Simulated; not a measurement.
Reactions of C2H10GeSi (`C[CH]([SiH3])[GeH3]`).

Program: an electronic-structure code. Geometries: PBE0-D4/def2-TZVP. ΔE: electronic, gas phase. CCSD(T)/CBS is the MP2 limit (def2-TZVPP, def2-QZVPP) plus CCSD(T) − MP2 in def2-TZVPP, frozen cores. This one scheme is used for every species. DFT in def2-TZVPP. B3LYP here is the variant with VWN-RPA as its local correlation; programs differ in this. Elements past krypton have def2 core potentials. For Ge, Sn outer-core shells are correlated without core-valence functions, which leaves a few kJ/mol of doubt a bond. Scalar relativity is left out up to krypton. Each species was taken in one conformer, which may not be the lowest.

| reaction | B3LYP-D4 (kJ/mol) | ωB97X-V (kJ/mol) | CCSD(T)/CBS(def2) (kJ/mol) |
| --- | --- | --- | --- |
| `C[CH]([SiH3])[GeH3]` + `N#[C][SnH]([F])[F]` → `[F][SnH]([F])[SiH3]` + `C[CH]([GeH3])C#N` | -42 | -32 | -25 |
| `C[CH]([SiH3])[GeH3]` + `[SnH4]` → `C[CH]([SiH3])[SnH3]` + GeH₄ | 4 | 6 | 0 |
| `C[CH]([SiH3])[GeH3]` + `[OH][GeH2][O][SiH3]` → `[SiH3][O][GeH2][O][SiH3]` + `C[CH2][GeH3]` | -106 | -102 | -101 |
| `C[CH]([SiH3])[GeH3]` + `[CH2]1[NH][AlH]1` → `[SiH3][N]1[CH2][AlH]1` + `C[CH2][GeH3]` | -76 | -72 | -71 |
| `C[CH]([SiH3])[GeH3]` + `SS` → `S[S][GeH3]` + `CC[SiH3]` | -63 | -59 | -54 |
| `C[CH]([SiH3])[GeH3]` + `OC(F)(F)F` → `O[C](F)(F)[GeH3]` + `CC(F)[SiH3]` | 86 | 95 | 102 |
| `C[CH]([SiH3])[GeH3]` + `N=C1O[SiH2]1` → `[GeH3]/[N]=C1\O[SiH2]1` + `CC[SiH3]` | -29 | -25 | -21 |
| `C[CH]([SiH3])[GeH3]` + `B[SiH](O)OC` → `CO[SiH](O)[SiH3]` + `B[CH](C)[GeH3]` | -49 | -44 | -44 |
| `C[CH]([SiH3])[GeH3]` + `BNC` → `BN(C)[SiH3]` + `C[CH2][GeH3]` | -37 | -36 | -36 |
| `C[CH]([SiH3])[GeH3]` + `O[SiH](O)CF` → `O[SiH](O)[CH2][GeH3]` + `CC(F)[SiH3]` | -32 | -33 | -30 |

Largest T1 diagnostic: 0.017, for `N=C1O[SiH2]1`.

Wall times of runs on species here (4 to 14 atoms): PBE0-D4/def2-TZVPP single point (27 runs), 0.6 to 11 s each on 2 to 8 threads, plus one NVIDIA H100 GPU for 3 of the runs; PBE0-D4/def2-TZVP vibrational analysis (18 runs), 11 s to 4.1 min each on 2 to 8 threads. They ran on various AMD EPYC, Arm Neoverse and Intel Xeon processors (where recorded). Some hosts and some GPUs were shared, and the program was a development build.
